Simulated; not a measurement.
Reaction (ligand exchange at a Ga–N bond): `[CH3][Ga]([CH3])[NH2]` + `C[C](=N)[GeH3]` → `C/[C]([GeH3])=[N]\[Ga]([CH3])[CH3]` + NH₃

Program: an electronic-structure code. Geometries: PBE0-D4/def2-TZVP. ΔE: electronic, gas phase. CCSD(T)/CBS adds triple-zeta CCSD(T) − MP2 to the extrapolated MP2 energy (def2 sets, frozen cores). This one scheme is used for every species. DFT in def2-TZVPP. For Ga, Ge outer-core shells are correlated without core-valence functions, which leaves a few kJ/mol of doubt a bond. Scalar relativity is left out up to krypton. One conformer a species, not always the lowest.

```
                             species  PBE0-D4 energy (Eh)
             `[CH3][Ga]([CH3])[NH2]`          -2060.30844
                    `C[C](=N)[GeH3]`          -2211.78040
`C/[C]([GeH3])=[N]\[Ga]([CH3])[CH3]`          -4215.56767
                                 NH₃            -56.51608
```

Work out ΔE.

ΔE = (-4215.56767) + (-56.51608) − (-2060.30844) − (-2211.78040) = 0.00509 Eh = +0.14 eV. CCSD(T)/CBS gives +0.19 eV.

Largest T1 diagnostic among the species: 0.014.

In def2-TZVPP, CCSD(T) changes the Hartree–Fock value by −0.09 eV (the triples alone add −0.03 eV) and MP2 changes it by −0.12 eV. From PBE to PBE0 (25 % exact exchange), in def2-TZVPP and without D4, ΔE moves by +0.04 eV.

Wall-clock times of runs on species here (4 to 19 atoms): PBE0-D4/def2-TZVPP single point (4 runs), 0.46 to 3.1 s each on 2 to 4 threads, plus one NVIDIA H100 GPU for one of the runs; PBE0-D4/def2-TZVP vibrational analysis (2 runs), 7.5 s to 3 min each on 2 to 4 threads. They ran on AMD EPYC 7R13 or Arm Neoverse V1 (where recorded). Some hosts and some GPUs were shared with other jobs. The program was a development build.
